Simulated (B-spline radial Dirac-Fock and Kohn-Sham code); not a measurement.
X-ray scattering factor of Pa⁺

System: the Pa⁺ ion in the configuration 1s2 2s2 2p6 3s2 3p6 3d10 4s2 4p6 4d10 4f14 5s2 5p6 5d10 5f1 6s2 6p6 6d1 7s2 (an excited configuration).

Method: configuration-average Dirac-Fock orbitals. Computed with a radial finite-basis atomic code. f₀ is the Fourier transform of the spherical electron density, S the Waller-Hartree incoherent function, and s = sin θ/λ. The electron scattering factor follows from the Mott-Bethe formula f_e = 0.023934 Å⁻¹·(Z − f₀)/s².

```csv
s (Å⁻¹),f₀,S,f_e (Å)
0,90.000,0.000,–
0.05,88.434,1.911,24.563
0.1,84.672,5.338,15.145
0.15,80.235,8.540,11.451
0.2,75.852,11.581,9.064
0.25,71.676,14.450,7.400
0.3,67.749,17.179,6.183
0.35,64.111,19.748,5.254
0.4,60.769,22.092,4.522
0.45,57.700,24.215,3.936
0.5,54.863,26.182,3.460
0.6,49.753,29.887,2.742
0.7,45.272,33.389,2.234
0.8,41.352,36.654,1.857
0.9,37.932,39.661,1.568
1,34.935,42.390,1.342
1.1,32.275,44.829,1.162
1.2,29.879,46.992,1.016
1.4,25.709,50.699,0.797
1.6,22.265,53.905,0.643
1.8,19.521,56.817,0.528
2,17.425,59.507,0.440
2.5,14.176,65.367,0.294
3,12.140,69.904,0.210
3.5,10.313,73.225,0.158
4,8.633,75.705,0.123
5,6.242,79.256,0.081
6,5.055,81.726,0.057
```

f₀ starts at the number of electrons, 90, and has fallen to half at s ≈ 0.71 Å⁻¹. The sum of ⟨r²⟩ over the electrons is 90.47 bohr². For an ion f_e diverges as s goes to zero, because of the net charge.
